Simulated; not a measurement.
H₂Be, triplet, geometry from GFN2-xTB (such geometries of metal compounds can be far from the true shape) (a higher spin typed on purpose: for a closed-shell molecule this is an excited state).

Input for the program:
Input:
```yaml
crystal:
  periodic: [false, false, false]
  atoms:
    - {symbol: Be, position_ang: [-0.05315013, 0.26940729, 0.24031424]}
    - {symbol: H, position_ang: [0.48591557, -1.04044807, 0.16569329]}
    - {symbol: H, position_ang: [-0.27331505, -0.03718111, -1.12695024]}
basis:
  gaussian:
    orbitals: aug-pcseg-1.json
hamiltonian:
  xc: blyp
magnetization: {spin_polarized: true, initial_magnetization: 2}
```
The basis file holds aug-pcseg-1 in the JSON format of the Basis Set Exchange.

What is the computed total energy (BLYP/aug-pcseg-1 run with an electronic-structure code)?

-15.755063 Ha

Estimate the number of basis functions that BLYP/aug-pcseg-1 returns for this input.

31

What <S^2> does BLYP/aug-pcseg-1 give?

2.004
